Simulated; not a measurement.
Species: the hafnium ion Hf4+. Configuration: [Xe] 4f14.

All-electron calculation, scalar-relativistic Kohn-Sham, XLYP, spin-unpolarised, spherical densities, finite nucleus; Fermi nuclear charge, rms radius 5.347 fm. Program: a radial shooting solver on a logarithmic mesh with Libxc functionals.

Energy parts (eV):
part                       energy
total                  -410215.76
kinetic                 449344.54
electron-nucleus      -1009015.62
Hartree                 157842.68
exchange-correlation     -8387.37

Orbitals (lengths in bohr, moments of r in powers of bohr; <r^-3> diverges for s and p1/2):
[
 {"orbital": "1s", "occ.": "2", "eigenvalue (eV)": "-65317.98", "<r^-3>": "-", "<r>": "0.01899", "<1/r>": "83.79", "<r^4>": "6.622e-07"},
 {"orbital": "2s", "occ.": "2", "eigenvalue (eV)": "-11205.57", "<r^-3>": "-", "<r>": "0.08038", "<1/r>": "19.57", "<r^4>": "0.0001007"},
 {"orbital": "2p", "occ.": "6", "eigenvalue (eV)": "-9846.609", "<r^-3>": "17790", "<r>": "0.07172", "<1/r>": "17.85", "<r^4>": "0.00007812"},
 {"orbital": "3s", "occ.": "2", "eigenvalue (eV)": "-2584.642", "<r^-3>": "-", "<r>": "0.2087", "<1/r>": "7.239", "<r^4>": "0.003731"},
 {"orbital": "3p", "occ.": "6", "eigenvalue (eV)": "-2178.511", "<r^-3>": "3924", "<r>": "0.2085", "<1/r>": "6.713", "<r^4>": "0.003986"},
 {"orbital": "3d", "occ.": "10", "eigenvalue (eV)": "-1697.192", "<r^-3>": "510.2", "<r>": "0.1890", "<1/r>": "6.351", "<r^4>": "0.003092"},
 {"orbital": "4s", "occ.": "2", "eigenvalue (eV)": "-553.2414", "<r^-3>": "-", "<r>": "0.4683", "<1/r>": "3.067", "<r^4>": "0.08915"},
 {"orbital": "4p", "occ.": "6", "eigenvalue (eV)": "-419.9838", "<r^-3>": "899.8", "<r>": "0.4977", "<1/r>": "2.792", "<r^4>": "0.1189"},
 {"orbital": "4d", "occ.": "10", "eigenvalue (eV)": "-247.6375", "<r^-3>": "99.19", "<r>": "0.5353", "<1/r>": "2.475", "<r^4>": "0.1799"},
 {"orbital": "5s", "occ.": "2", "eigenvalue (eV)": "-107.6920", "<r^-3>": "-", "<r>": "1.124", "<1/r>": "1.183", "<r^4>": "2.955"},
 {"orbital": "5p", "occ.": "6", "eigenvalue (eV)": "-75.5695", "<r^-3>": "125.2", "<r>": "1.307", "<1/r>": "0.9986", "<r^4>": "5.646"},
 {"orbital": "4f", "occ.": "14", "eigenvalue (eV)": "-57.7448", "<r^-3>": "15.64", "<r>": "0.6698", "<1/r>": "1.925", "<r^4>": "0.8324"},
 {"orbital": "5d", "occ.": "0", "eigenvalue (eV)": "-38.9190", "<r^-3>": "7.475", "<r>": "1.833", "<1/r>": "0.6938", "<r^4>": "23.80"},
 {"orbital": "6s", "occ.": "0", "eigenvalue (eV)": "-35.9211", "<r^-3>": "-", "<r>": "2.603", "<1/r>": "0.4911", "<r^4>": "78.03"}
]

The highest occupied level is 4f at -57.745 eV. Summed over all electrons, <r^2> = 28.85 bohr^2, which gives a Langevin (diamagnetic) susceptibility term of -22.8 x 10^-6 cm^3/mol.

Run time: the run behind this needed 0.15 s of wall time on one thread (processor not recorded).
